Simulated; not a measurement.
`[NH2][Ga]([F])[Cl]` + `CC(C)(C)O` → `CC(C)(C)[O][Ga]([F])[Cl]` + NH₃  (ligand exchange at a Ga–N bond)

Gas-phase electronic energies from the program, PBE0-D4/def2-TZVP geometries. CCSD(T)/CBS adds triple-zeta CCSD(T) − MP2 to the extrapolated MP2 energy (def2 sets, frozen cores). This one scheme is used for every species. For Ga outer-core shells are correlated without core-valence functions, which leaves a few kJ/mol of doubt a bond. Scalar relativity is left out up to krypton. One conformer a species, not always the lowest.

`[NH2][Ga]([F])[Cl]`:

Cartesian coordinates in Å:
```
N -0.930 -0.199 0.462
Ga 0.603 0.138 -0.399
F 0.614 1.325 -1.676
Cl 2.422 -0.876 -0.020
H -1.742 0.384 0.347
H -0.967 -0.772 1.287
```

`CC(C)(C)O`:

Z-matrix (Å, degrees):
```
C
C 1 1.523
H 1 1.093 2 111.3
H 1 1.092 2 110.2 3 120.5
H 1 1.095 2 110.7 3 -119.7
C 2 1.517 1 110.8 3 -61.9
C 2 1.523 1 110.7 3 61.4
O 2 1.426 1 109.7 3 -177.5
H 6 1.092 2 110.2 1 -178.1
H 6 1.092 2 110.2 1 -58.7
H 6 1.092 2 110.8 1 61.6
H 7 1.093 2 111.3 1 -61.3
H 7 1.092 2 110.2 1 178.2
H 7 1.095 2 110.7 1 58.4
H 8 0.961 2 108.1 1 -60.8
```

`CC(C)(C)[O][Ga]([F])[Cl]`:

```xyz
17

C    -0.747   -1.189    0.486
C     0.314   -0.211    0.004
C     0.138    0.092   -1.476
C     1.708   -0.749    0.281
O     0.226    1.006    0.759
Ga   -1.193    2.040    0.794
F    -2.639    1.661   -0.111
Cl   -1.216    3.807    1.942
H    -1.751   -0.801    0.288
H    -0.655   -2.148   -0.029
H    -0.638   -1.365    1.558
H     0.877    0.829   -1.801
H    -0.864    0.482   -1.677
H     0.268   -0.810   -2.077
H     1.874   -1.686   -0.256
H     2.462   -0.026   -0.036
H     1.837   -0.932    1.350
```

NH₃:

```xyz
4

N    -0.125   -0.203    0.150
H    -0.594   -0.048   -0.733
H    -0.120    0.681    0.644
H     0.839   -0.430   -0.061
```

```csv
species,CCSD(T)/CBS(def2) energy (Eh)
`[NH2][Ga]([F])[Cl]`,-2539.54166
`CC(C)(C)O`,-233.41670
`CC(C)(C)[O][Ga]([F])[Cl]`,-2716.45478
NH₃,-56.50880
```

Task: Work out ΔE.

Result: ΔE = (-2716.45478) + (-56.50880) − (-2539.54166) − (-233.41670) = -0.00522 Eh = -0.14 eV.

Largest T1 diagnostic among the species: 0.013.

Leaving LDA and LC-ωPBE aside and taking each functional with its dispersion term where it has one, the values, not all of them listed here, spread over 0.13 eV, from BLYP-D4 to PBE-QIDH. From BLYP to BHLYP (50 % exact exchange), in def2-TZVPP and without D4, ΔE moves by +0.05 eV.

Wall-clock times of runs on species here (4 to 17 atoms): BLYP-D4/def2-TZVPP single point (4 runs), 0.46 to 11 s each on 2 to 4 threads, plus one NVIDIA H100 GPU for one of the runs; PBE0-D4/def2-TZVPP single point (4 runs), 0.46 to 9.5 s each on 2 to 4 threads, plus one NVIDIA H100 GPU for one of the runs; PBE0-D4/def2-TZVP relaxation (4 runs), 2.4 to 41 s each on 2 to 4 threads, plus one NVIDIA H100 GPU for one of the runs; CCSD(T)/def2-TZVPP single point (4 runs), 1.6 s to 17 min each on 2 to 4 threads, plus one NVIDIA H100 GPU for one of the runs. They ran on AMD EPYC 7R13 or Arm Neoverse V1 (where recorded). Some hosts and some GPUs were shared with other jobs. The program was a development build.
